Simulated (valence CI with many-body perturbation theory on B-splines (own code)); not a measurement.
Values are calculated unless marked as measured or tabulated.
**Md LXIX: what the settings do**

Method: relativistic CI+MBPT: five valence electrons over a frozen Dirac-Fock core [Ar] 3d10, a basis of 6 s, 6 p, 5 d, 3 f, 1 g functions for each j, with the one-electron correlation potential Σ1 (screened to all orders), the two-electron term Σ2, the three-electron term Σ3, Breit, model QED; selected single and double excitations, second order for the rest, scaled by the run's own slope (own B-spline code, finite nucleus).

No measured spectrum was set against this ion. As an estimate, large intervals hold to a few tenths of a per cent, small ones and those within an open d or f shell to about a per cent. Among the levels kept, up to 430 cm⁻¹ of a level comes from second order outside the variational space, and about a tenth of that is noise between levels of different J, which matters for small intervals.

The reference run has the lowest level (4s^2 4p1/2^2 4p3/2) J=3/2 and an ionisation energy of 4975.78 eV. Its largest variational space holds 10000 state functions.

Levels are named by their leading jj configuration (3d3/2^4 stands for four electrons in 3d with j = 3/2), which in mixed levels can hold well under half, so a name can repeat and another be missing. Letters in brackets count levels of one name in rising energy.

Changed runs:
A. correlating orbitals by l 3 3 3 2 1 → 3 5 3 1 2; logarithmic knot step 0.27 → 0.33
B. scale of Σ1 1 → 0.9
C. correlating orbitals by l 3 3 3 2 1 → 4 4 3 0 0; averaging of valence orbitals over low configurations on → off
D. correlating orbitals by l 3 3 3 2 1 → 0 0 0 0 0 (bad on purpose)

Excitation energies of the reference run in cm⁻¹, and shifts in cm⁻¹:

```
                             Level  Reference       A      B      C      D
        (4s^2 4p1/2^2 4d3/2) J=3/2    2054830    +240   +335  +1070   +650
        (4s^2 4p1/2^2 4d5/2) J=5/2    2970840    +230   +144  +1398   +828
        (4s^2 4p1/2 4p3/2^2) J=3/2    4114110    -103   -513   -246   -806
        (4s^2 4p1/2 4p3/2^2) J=5/2    4177800     -38   -512   +279   -293
        (4s^2 4p1/2 4p3/2^2) J=1/2    4266050     +26   -514   +558   +134
        (4s^2 4p1/2^2 4f5/2) J=5/2    5197310    -226   +221  +3467  +2200
        (4s^2 4p1/2^2 4f7/2) J=7/2    5482450    -250    +79  +3573  +2267
        (4s 4p1/2^2 4p3/2^2) J=5/2    5551420    -262   -326   -247   -964
        (4s 4p1/2^2 4p3/2^2) J=1/2    5744890    -112   -323   +379   -150
        (4s 4p1/2^2 4p3/2^2) J=3/2    5759290     -77   -316   +362   -291
(4s^2 4p1/2 4p3/2 4d3/2) J=5/2 [a]    6152970     +93   -178   +656   -340
(4s^2 4p1/2 4p3/2 4d3/2) J=3/2 [a]    6165350     +55   -180   +495   -473
            Ionisation energy (eV)    4975.78  -0.021  -0.17  -0.17  -0.42
```

Time and hardware: 5 timed runs behind this took 17 to 30 s of wall time each (median 27 s), on one thread of Arm Neoverse V2. The hosts were shared with other jobs, which can slow a run.
